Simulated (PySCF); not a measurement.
C3H5, charge +1, singlet, geometry from GFN2-xTB (a state made from the parent by changing its charge). Base run: HF/def2-SV(P) (PySCF).

Input for PySCF:
```python
from pyscf import gto, scf

mol = gto.Mole()
mol.atom = '''
    C    -0.69578971    0.49112172   -0.86544132
    C     0.08060792   -0.42817460   -0.19409622
    C     0.62606567   -0.12076032    1.03333018
    H    -1.13234765    0.26451903   -1.83240391
    H    -0.89805254    1.47384322   -0.45108347
    H     0.26404721   -1.40257071   -0.63580060
    H     1.23943974   -0.83337271    1.57453633
    H     0.46160994    0.84446042    1.50199580
'''
mol.basis = 'def2-sv(p)'
mol.charge = 1
mol.verbose = 4
mol.build()

mf = scf.RHF(mol)
mf.kernel()
```

The base run was repeated with changes; each row names its change, and settings that it needs were set with it.

```tsv
change	ΔE vs base (eV)	<S^2>	SCF cycles
base	0.00	0.000	9
charge = 2; multiplicity = 4; reference = restricted open-shell	(withheld)	3.750	10
reference = unrestricted	0.00	0.000	11
charge = 2; multiplicity = 4	(withheld)	(withheld)	14
charge = 1; multiplicity = 5	10.24	6.022	13
charge = 2; multiplicity = 2	(withheld)	(withheld)	11
charge = 0; multiplicity = 2	-7.63	0.954	12
charge = 2; multiplicity = 2; reference = restricted open-shell	16.78	0.750	9
charge = 1; multiplicity = 5; reference = restricted open-shell	10.54	6.000	12
charge = 1; multiplicity = 3	1.75	2.013	11
charge = 3; multiplicity = 1	43.27	0.000	8
```

### Question
Fill in the missing entries.

### Answer

- charge = 2; multiplicity = 4; reference = restricted open-shell, ΔE vs base (eV): 22.68
- charge = 2; multiplicity = 4, ΔE vs base (eV): 22.46
- charge = 2; multiplicity = 4, <S^2>: 3.766
- charge = 2; multiplicity = 2, ΔE vs base (eV): 16.73
- charge = 2; multiplicity = 2, <S^2>: 0.754

Open shells are given as the SCF converged; they aren't shown to be the lowest states, and a large step between rows can be another state.

All states are at the same geometry, so the differences are vertical. Another spin state of an ion may lie lower. Anions depend strongly on diffuse functions, and one that lies above the neutral species isn't bound at this level. A row whose <S^2> is well above S(S+1) is a mixture of spin states.
